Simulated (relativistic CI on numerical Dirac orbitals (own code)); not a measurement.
## Calculated levels, Cf⁸⁺

Method of calculation: Dirac-Coulomb-Breit CI, separate exchange-only KLI orbitals for each configuration, model QED, unscaled Slater integrals (own radial code, finite nucleus).

Configurations in the expansion (outside the closed core [Xe] 4f14 5d10): 5f⁴6s²6p⁶, 5f⁶6s²6p⁴, 5f²6s²6p⁶6d², 5f³6s²6p⁶6d, 5f⁶6s6p⁵, 5f⁵6s6p⁶, 5f³6s²6p⁶7s, 5f³6s²6p⁶5g, 5f²6s²6p⁶6d7s, 5f²6s²6p⁶7s², 5f²6s²6p⁶7s7p. Levels of other configurations are missing.

The lowest level is 5f⁴6s²6p⁶ ⁵I4, with 72 % of that term; Hund's rules for 5f⁴6s²6p⁶ give ⁵I with J = 4, in agreement.

```csv
No.,Configuration,Term,J,E (cm⁻¹),%,Landé g
1,5f⁴6s²6p⁶,⁵I,4,0.0,72,0.660
2,5f⁴6s²6p⁶,⁵I,5,9867.8,85,0.915
3,5f⁶(7F)6p⁴(3P),⁹D,2,13737.3,48,2.312
4,5f⁴6s²6p⁶,⁵F,2,16995.1,26,0.956
5,5f⁴6s²6p⁶,⁵I,6,17578.5,79,1.047
6,5f⁶(7F)6p⁴(3P),⁹D,3,17814.9,44,1.858
7,5f⁶(7F)6p⁴(3P),⁹D,4,21707.2,34,1.654
8,5f⁴6s²6p⁶,⁵F,1,22460.3,72,0.144
9,5f⁴6s²6p⁶,³G,4,23026.1,26,1.020
10,5f⁴6s²6p⁶,⁵I,7,23065.4,56,1.102
11,5f⁶(7F)6p⁴(3P),⁹F,5,25426.1,23,1.562
12,5f⁴6s²6p⁶,⁵F,3,26386.1,54,1.133
13,5f⁴6s²6p⁶,⁵I,8,27139.9,34,1.123
14,5f⁶6s²6p⁴,⁷F,2,27269.6,11,1.554
15,5f⁴6s²6p⁶,⁵G,2,27663.3,46,0.707
16,5f⁶(7F)6p⁴(3P),⁹G,6,28901.2,29,1.499
17,5f⁴6s²6p⁶,⁵G,3,28949.4,47,1.009
18,5f⁴6s²6p⁶,⁵S,2,29948.7,43,1.623
19,5f⁶(7F)6p⁴(3P),⁷F,3,30934.4,17,1.456
20,5f⁶(7F)6p⁴(3P),⁹G,7,31586.5,51,1.455
21,5f⁶(7F)6p⁴(3P),⁹G,8,31705.2,61,1.437
22,5f⁴6s²6p⁶,³K,6,32768.8,74,0.902
23,5f⁶(7F)6p⁴(1D),⁷F,1,33428.7,28,1.792
24,5f⁴6s²6p⁶,³G,5,33953.2,28,1.194
25,5f⁶6s²6p⁴,⁷G,4,33973.5,19,1.465
26,5f⁶(7F)6p⁴(1S),⁷F,0,34283.7,35,
27,5f⁴6s²6p⁶,³L,7,35168.7,50,0.992
28,5f⁴6s²6p⁶,⁵F,4,36155.6,62,1.235
29,5f⁶(7F)6p⁴(3P),⁷G,5,36508.0,24,1.419
30,5f⁶(7F)6p⁴(3P),⁷G,6,37667.5,23,1.414
31,5f⁴6s²6p⁶,³M,8,38041.6,39,1.049
32,5f⁶(5D)6p⁴(3P),⁷P,2,40307.8,19,1.529
33,5f⁴6s²6p⁶,⁵G,4,41089.7,57,1.037
34,5f⁴6s²6p⁶,⁵D,0,41386.2,43,
35,5f⁴6s²6p⁶,⁵F,2,42594.2,27,1.130
36,5f⁴6s²6p⁶,³G,3,42668.6,51,0.895
37,5f⁶(5G)6p⁴(3P),⁷G,7,43578.5,40,1.351
38,5f⁶(5D)6p⁴(1S),⁵D,1,43588.3,23,1.724
39,5f⁴6s²6p⁶,⁵F,5,43795.0,48,1.280
40,5f⁶(7F)6p⁴(1D),⁷F,2,44505.6,17,1.292
41,5f⁶(7F)6p⁴(1D),⁷G,1,45148.5,29,0.727
42,5f⁶(7F)6p⁴(3P),⁷G,3,45495.6,23,1.403
43,5f⁴6s²6p⁶,³P,1,45813.8,40,0.982
44,5f⁴6s²6p⁶,³F,2,46018.8,30,1.103
45,5f⁴6s²6p⁶,³I,5,47038.9,50,0.960
```

Energies count from the lowest computed level. Percentages are summed over parent terms; the parents shown are those of the largest component, closed shells are left out there.

The mean weight of the leading LS term, summed over parents, in these 45 levels is 41 %, and that of the leading jj configuration (from the same eigenvectors) 53 %, so jj coupling describes them better and the LS labels are nominal.

At this charge configurations can still be misplaced by up to about 7 % of their energy. Terms inside the open d or f shell come out 10 to 20 % too wide with unscaled integrals. Levels and lines within the n = 5 or 6 shells can be off by up to 10 % or somewhat more, and those that change n by about 2 %, since core polarisation is missing. Levels that differ in their count of f electrons can be misplaced by several ten thousand cm⁻¹, since the correlation energy of f electrons is missing or only estimated; rates across such gaps can be off by orders of magnitude.

LS names give the leading component of a level, which can be under half, so a name can repeat, a term be missing and a line seem to break the LS rules.

The calculation behind this needed 36 s of wall time on one thread (processor not recorded).
